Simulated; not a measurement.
Reactions of `CNBS`.

Program: an electronic-structure code. Geometries: PBE0-D4/def2-TZVP. ΔE: electronic, gas phase. CBS: MP2 limit from def2 TZ/QZ plus the TZ coupled-cluster correction, frozen cores. This one scheme is used for every species, atoms too. No spin–orbit coupling; open shells (•) take unrestricted orbitals. Spin–orbit coupling would lower the free atoms: a little for B, C, S. For Br outer-core shells are correlated without core-valence functions, so the limit isn't a true one: a few kJ/mol of doubt a bond, and 10 to 20 or more in all where bonds break to atoms. Scalar relativity is left out up to krypton. Each species was taken in one conformer, which may not be the lowest.

Question: Order these by ΔE at CCSD(T)/CBS, lowest first. (Estimate.)
A. `CNBS` + `BN` → `BNBNC` + H₂S
B. `CNBS` + `C[SiH3]` → `C[SiH2]BS` + CH₃NH₂
C. `CNBS` + ethanol → `CCOBS` + CH₃NH₂
D. `CNBS` + HBr → `CNBBr` + H₂S
E. `CNBS` → B• + C• + 6 H• + N• + S•
F. `CNBS` → `[BH]S`• + `C[NH]`•
G. `CNBS` → `BS` + `C=N`
H. `CNBS` + H₂ → `BNC` + H₂S

Answer: D (-0.22 eV), C (-0.05 eV), A (+0.04 eV), H (+0.45 eV), B (+1.38 eV), G (+2.52 eV), F (+5.80 eV), E (+37.82 eV).

Largest T1 diagnostic: 0.018, for `[BH]S`•.

Wall times of runs on species here (2 to 13 atoms): PBE0-D4/def2-TZVP relaxation (17 runs), 0.15 to 26 s each; PBE0-D4/def2-TZVP vibrational analysis (16 runs), 0.15 s to 2.4 min each. They ran on 2 to 4 threads of various AMD EPYC, Arm Neoverse and Intel Xeon processors (where recorded). Some hosts were shared, and the program was a development build.
